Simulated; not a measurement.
Program: an electronic-structure code. Geometries: PBE0-D4/def2-TZVP. ΔE: electronic, gas phase. CCSD(T)/CBS adds triple-zeta CCSD(T) − MP2 to the extrapolated MP2 energy (def2 sets, frozen cores). DFT in def2-TZVPP. B3LYP here is the variant with VWN-RPA as its local correlation; programs differ in this. Elements past krypton have def2 core potentials. For I outer-core shells are correlated without core-valence functions, which leaves a few kJ/mol of doubt a bond. One conformer a species, not always the lowest.

`CB[SiH](O)I` + `O=C(O)O` → `CBOC(=O)O` + `O[SiH2]I`  (cleavage of the B–Si bond)

| level | ΔE (kcal/mol) |
| --- | --- |
| B3LYP-D4 | -29.7 |
| B3LYP | -31.5 |

Problem. What does CCSD(T)/CBS give? (Best estimate.)

Solution. The calculation gave: -30.0 kcal/mol. The listed levels differ from it by 0.3, -1.5 kcal/mol.

Largest T1 diagnostic among the species: 0.014.

The D4 term adds +1.8 kcal/mol with B3LYP and +1.0 kcal/mol with PBE0; it sums over pairs of atoms, weighted by their polarisabilities, and B3LYP, whose exchange is more repulsive, gets the larger term. In def2-TZVPP, CCSD(T) changes the Hartree–Fock value by +5.7 kcal/mol (the triples alone add +0.7 kcal/mol) and MP2 changes it by +5.4 kcal/mol. From PBE to PBE0 (25 % exact exchange), in def2-TZVPP and without D4, ΔE moves by −1.5 kcal/mol.

CCSD(T)/CBS has its own doubt, a few kJ/mol and more with outer-core shells, so smaller differences from it don't rank the levels.

Wall times of runs on species here (6 to 11 atoms): PBE0-D4/def2-TZVPP single point (4 runs), 1.4 to 14 s each; CCSD(T)/def2-TZVPP single point (4 runs), 24 s to 4.7 min each. They ran on 2 to 4 threads of various AMD EPYC and Arm Neoverse processors. The hosts were shared, and the program was a development build.
